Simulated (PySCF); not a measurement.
In(CO)F3, CF3InO.
Bonds: In1–C2, In1–F4, In1–F5, In1–F6, C2–O3.

Computed by this run: PBE0-D3(BJ)/def2-SVP geometry optimisation, gas phase, def2 core potentials past Kr (PySCF 2.14.0); density fitting, grid level 1; the optimiser is geomeTRIC in internal coordinates, started from a GFN2-xTB structure with every atom displaced at random (about 0.03 Å).

Step 8: E = -16389.6961 eV
```
atom  x, y, z in Å  |  force x, y, z in eV/Å
In1     0.0012    0.0498   -0.9712    0.083  -0.130  -0.036
C2     -0.0639   -0.0181    1.5479   -0.038   0.141  -0.194
O3     -0.0466   -0.1583    2.6576    0.008  -0.071   0.226
F4      1.9453   -0.0032   -0.9061    0.028   0.018  -0.013
F5     -0.8535    1.6982   -1.5343   -0.049  -0.002   0.040
F6     -0.9194   -1.6645   -0.8632   -0.031   0.043  -0.023
```

Step 9: E = -16389.7042 eV
```
atom  x, y, z in Å  |  force x, y, z in eV/Å
In1     0.0325    0.0222   -0.9573    0.008  -0.016  -0.148
C2     -0.0757    0.0070    1.5408    0.005   0.028   0.342
O3     -0.0827   -0.1026    2.6574   -0.013   0.007  -0.257
F4      1.9771   -0.0254   -0.9631    0.012   0.012   0.005
F5     -0.8692    1.6793   -1.4284   -0.012  -0.032   0.060
F6     -0.9189   -1.6765   -0.9187    0.000   0.001  -0.002
```

Task: Estimate the geometry and energy of step 10. (The exact step hangs on the optimiser's Hessian estimate; all steps are aligned on step 9, rigid shifts and turns removed.)

Result: E = -16389.7110 eV, largest force 0.469 eV/Å
```
atom  x, y, z in Å  |  force x, y, z in eV/Å
In1     0.0607   -0.0043   -0.9569   -0.065   0.038  -0.152
C2     -0.0842    0.0205    1.5396    0.021   0.014   0.468
O3     -0.1253   -0.0301    2.6605   -0.009   0.006  -0.376
F4      2.0022   -0.0530   -1.0242    0.037   0.018   0.011
F5     -0.8817    1.6624   -1.3091    0.008  -0.048   0.057
F6     -0.9086   -1.6915   -0.9792    0.007  -0.028  -0.008
```

The energy changes by -0.0068 eV. The first-order estimate −F·Δx gives -0.0084 eV and the mean of the old and new forces, exact on a quadratic surface, -0.0064 eV. The step makes an angle of 84° with the force vector and moves no atom by more than 0.121 Å.

What follows is the cost of the whole optimisation. The run took 1.7 min wall on one thread of an Intel Xeon Platinum 8259CL at 2.50 GHz, no GPU, on a shared host, and the process peaked at 0.39 GiB of memory.
